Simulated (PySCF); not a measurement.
C₆H₈N₂O.
Numbering: `[CH2:1]=[N:2][C@@H:3]1[CH:4]=[CH:5][C@H:6]1[NH:7][CH:8]=[O:9]`

Structure used (GFN2-xTB), in Å, numbered top down from 1:
```
atom  x, y, z in Å
C1    -1.7840    0.2857    1.8241
N2    -1.8792   -0.5418    0.8879
C3    -0.9215   -0.6034   -0.1607
C4    -0.4204   -1.9776   -0.5460
C5     0.8639   -1.6558   -0.4246
C6     0.6016   -0.2650    0.0867
N7     1.1736    0.8483   -0.6183
C8     1.3596    2.0377   -0.0145
O9     1.1261    2.2649    1.1470
H10   -2.5586    0.2777    2.5776
H11   -0.9896    1.0270    1.9375
H12   -1.3299   -0.0574   -1.0184
H13   -0.9564   -2.8713   -0.7998
H14    1.7896   -2.1730   -0.5958
H15    0.8251   -0.1307    1.1475
H16    1.3278    0.7477   -1.6089
H17    1.7654    2.7991   -0.7053
```

Definitions: NICS(0) = −σiso at the ring centroid; NICS(1) = −σiso and NICS(1)zz = −σzz at ±1 Å along the ring normal z. Level: GIAO PBE0/pcSseg-1 (PySCF, non-relativistic, gas phase) on the GFN2-xTB geometry, one conformer.

Ring bond lengths (Å), with Mayer bond orders in brackets: C3–C4 1.513 (1.02), C4–C5 1.330 (1.79), C5–C6 1.505 (1.03), C6–C3 1.580 (0.95).

Task: What do the NICS probes read (ppm)?

Result: 
| ring | type | NICS(0) | NICS(1), two faces | NICS(1)zz, two faces | rms pucker (Å) | centre to ring atoms, mean (Å) |
| --- | --- | --- | --- | --- | --- | --- |
| C3–C4–C5–C6 | 4-membered carbocycle; formal bonds 1 double, 3 single | -0.9 | -3.6 / -2.7 | -1.0 / 0.8 | 0.03 | 1.05 |

Task: What do they say, and how far can they be read as aromaticity?

Result: 
- C3–C4–C5–C6: mean NICS(1)zz -0.1 ppm, near zero. C3, C6 have four or more neighbours, so the value isn't read as a sign of a π ring current.

Task: At the second NICS(1) probe listed for ring C3–C4–C5–C6, 1 Å off the ring, what do the in-plane components average?

Result: The isotropic value is a third of the trace: (3 × -2.7 − (0.8))/2 = -4.5 ppm.

Task: Give the inner angles of the rings and the Hirshfeld charges of the ring atoms.

Result: 
- C3–C4–C5–C6: C3 85.1° (+0.007 e), C4 94.4° (-0.040 e), C5 95.0° (-0.054 e), C6 85.2° (+0.013 e); sum 359.7° against 360° for a flat convex ring.

Task: How shielded are the nuclei of the rings and their hydrogens (means over atoms taken as equivalent)?

Result: 
```tsv
atoms	environment	σ isotropic (ppm)
C3	sp3 carbon bound to nitrogen	105.5
C4	alkene CH carbon	33.9
C5	alkene CH carbon	44.5
C6	sp3 carbon bound to nitrogen	131.0
H12	methine hydrogen	27.30
H13	vinylic hydrogen	24.86
H14	vinylic hydrogen	25.45
H15	methine hydrogen	26.81
```

The run took 52 s of wall time (grids of density and orbitals included) on Intel Xeon, one thread (shared host), and the process peaked at 0.86 GiB of memory. This is the whole shielding run at PBE0/pcSseg-1, SCF included.
